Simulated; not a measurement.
Calculated with an electronic-structure code (gas phase, PBE0-D4/def2-TZVP geometries, no zero-point term in ΔE). CCSD(T)/CBS is the MP2 limit (def2-TZVPP, def2-QZVPP) plus CCSD(T) − MP2 in def2-TZVPP, frozen cores. DFT in def2-TZVPP. B3LYP here is the variant with VWN-RPA as its local correlation; programs differ in this. One conformer a species, not always the lowest.

`B[O][Al]([Cl])[Cl]` + `C=C(O)[SiH3]` → `BOC(=C)[SiH3]` + `[OH][Al]([Cl])[Cl]`  (ligand exchange at a B–O bond)

`B[O][Al]([Cl])[Cl]`:

Cartesian coordinates in Å:
```
B -0.301 -1.200 1.017
O -0.045 -0.206 0.158
Al 0.264 1.046 -0.890
Cl -0.886 1.257 -2.597
Cl 1.795 2.374 -0.474
H -1.077 -1.014 1.916
H 0.250 -2.258 0.871
```

`C=C(O)[SiH3]`:

Cartesian coordinates in Å:
```
C -0.182 1.342 0.878
C -0.254 0.063 0.511
O -0.871 -0.832 1.341
Si 0.474 -0.522 -1.114
H -0.602 1.684 1.818
H 0.301 2.067 0.238
H -0.854 -1.713 0.960
H 1.496 -1.574 -0.858
H 1.082 0.627 -1.824
H -0.592 -1.143 -1.948
```

`BOC(=C)[SiH3]`:

```xyz
12

B     1.652    0.507    1.161
O     0.397    0.059    1.359
C    -0.494   -0.193    0.335
C    -1.700   -0.636    0.674
Si   -0.025    0.081   -1.470
H     2.321    0.684    2.133
H     2.054    0.712    0.048
H    -1.967   -0.793    1.714
H    -2.439   -0.850   -0.086
H     1.114   -0.780   -1.879
H     0.321    1.500   -1.739
H    -1.233   -0.292   -2.249
```

`[OH][Al]([Cl])[Cl]`:

```xyz
5

O     0.211    1.138    0.645
Al    0.044   -0.387   -0.032
Cl    0.902   -2.000    0.941
Cl   -0.999   -0.680   -1.807
H    -0.158    1.928    0.252
```

Task: Is it downhill or uphill in electronic energy at CCSD(T)/CBS, and by how much? (An estimate is asked.)

Result: the program gave: Downhill: ΔE = -0.07 eV.

Task: What do these levels give: PBE0-D4, ωB97X-V, B3LYP, HF/def2-TZVPP, MP2/def2-TZVPP, MP2/CBS(def2)? (Estimate.)

Result: Computed: PBE0-D4 -0.05, ωB97X-V -0.04, B3LYP 0.01, HF/def2-TZVPP 0.09, MP2/def2-TZVPP -0.09, MP2/CBS(def2) -0.08 eV.

Largest T1 diagnostic among the species: 0.014.

The D4 term adds −0.04 eV with B3LYP and −0.02 eV with PBE0; it sums over pairs of atoms, weighted by their polarisabilities, and B3LYP, whose exchange is more repulsive, gets the larger term. In def2-TZVPP, CCSD(T) changes the Hartree–Fock value by −0.16 eV (the triples alone add −0.02 eV) and MP2 changes it by −0.17 eV.

Wall times of runs on species here (5 to 12 atoms): PBE0-D4/def2-TZVPP single point (4 runs), 1.8 to 4.6 s each; wB97X-V/def2-TZVPP single point (4 runs), 4.4 to 12 s each; MP2/def2-QZVPP single point (4 runs), 6 to 21 s each; PBE0-D4/def2-TZVP relaxation (4 runs), 13 to 52 s each; CCSD(T)/def2-TZVPP single point (4 runs), 20 s to 2 min each; PBE0-D4/def2-TZVP vibrational analysis (3 runs), 37 s to 2.4 min each. They ran on 2 to 4 threads of various AMD EPYC and Arm Neoverse processors. The hosts were shared with other jobs. The program was a development build.
